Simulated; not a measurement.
`[NH2][AlH][BH]F` + `C=NCS` → `C=N[BH][AlH][NH2]` + `FCS`  (formal exchange of groups at a B–F bond)

Gas-phase electronic energies from the program, PBE0-D4/def2-TZVP geometries. CCSD(T)/CBS adds triple-zeta CCSD(T) − MP2 to the extrapolated MP2 energy (def2 sets, frozen cores). DFT in def2-TZVPP. B3LYP here is the variant with VWN-RPA as its local correlation; programs differ in this. One conformer a species, not always the lowest.

`[NH2][AlH][BH]F`:

Z-matrix (Å, degrees):
```
N
Al 1 1.770
H 1 1.008 2 125.6
H 1 1.008 2 124.3 3 -180.0
B 2 2.169 1 116.8 3 -179.7
H 2 1.590 1 116.9 3 0.1
F 5 1.330 2 118.5 1 -2.9
H 5 1.208 2 127.4 1 177.0
```

`C=NCS`:

```xyz
9

C     1.465   -0.110    0.583
N     0.243   -0.406    0.632
C    -0.669    0.412   -0.120
S    -1.432   -0.514   -1.478
H     1.859    0.733    0.000
H     2.181   -0.714    1.139
H    -1.453    0.772    0.548
H    -0.191    1.277   -0.601
H    -2.003   -1.450   -0.703
```

`C=N[BH][AlH][NH2]`:

Cartesian coordinates in Å:
```
C 0.122 -2.086 0.897
N 0.134 -1.438 -0.169
B 0.141 -0.690 -1.283
Al -0.054 1.409 -0.973
N -0.218 1.971 0.700
H -0.813 -2.461 1.320
H 1.045 -2.305 1.437
H 0.254 -1.253 -2.337
H -0.068 2.550 -2.083
H -0.227 1.370 1.509
H -0.316 2.933 0.982
```

`FCS`:

```xyz
6

F    -0.957   -0.661    0.992
C    -0.389   -0.207   -0.175
S     1.388   -0.037   -0.070
H    -0.855    0.745   -0.430
H    -0.580   -0.941   -0.961
H     1.393    1.101    0.644
```

| level | ΔE (kcal/mol) |
| --- | --- |
| PBE-D4 | -0.4 |
| revPBE-D4 | 0.9 |
| PBE0-D4 | 2.8 |
| B3LYP-D4 | 3.1 |
| BHLYP-D4 | 6.7 |
| ωB97M-V | 5.9 |
| HF/def2-SVP | 11.1 |
| CCSD(T)/def2-SVP | 7.8 |

Problem. What does CCSD(T)/CBS give? (An estimate is asked.)

Solution. The calculation gave: +7.7 kcal/mol. The listed levels differ from it by -8.1, -6.8, -4.9, -4.6, -1.0, -1.8, 3.4, 0.1 kcal/mol.

Largest T1 diagnostic among the species: 0.017.

Leaving LDA and LC-ωPBE aside and taking each functional with its dispersion term where it has one, the values, not all of them listed here, spread over 7.5 kcal/mol, from PBE-D4 to ωB97X-V. LDA lies −2.4 kcal/mol from PBE without D4. In def2-TZVPP, CCSD(T) changes the Hartree–Fock value by −4.6 kcal/mol (the triples alone add −1.0 kcal/mol) and MP2 changes it by −3.6 kcal/mol.

CCSD(T)/CBS has its own doubt, a few kJ/mol and more with outer-core shells, so smaller differences from it don't rank the levels.

Wall times of runs on species here (6 to 11 atoms): revPBE-D4/def2-TZVPP single point (4 runs), 1.1 to 2.1 s each; LC-wPBE/def2-TZVPP single point (4 runs), 1.4 to 2.7 s each; BHLYP-D4/def2-TZVPP single point (4 runs), 1.4 to 2.9 s each; wB97X-V/def2-TZVPP single point (4 runs), 3.9 to 7.5 s each; PBE0-D4/def2-TZVP relaxation (4 runs), 13 to 57 s each; PBE0-D4/def2-TZVP vibrational analysis (4 runs), 38 s to 1.9 min each. They ran on 2 to 4 threads of Arm Neoverse V1 or Arm Neoverse V2 (where recorded). Some hosts were shared, so the times are rough. The program was a development build.
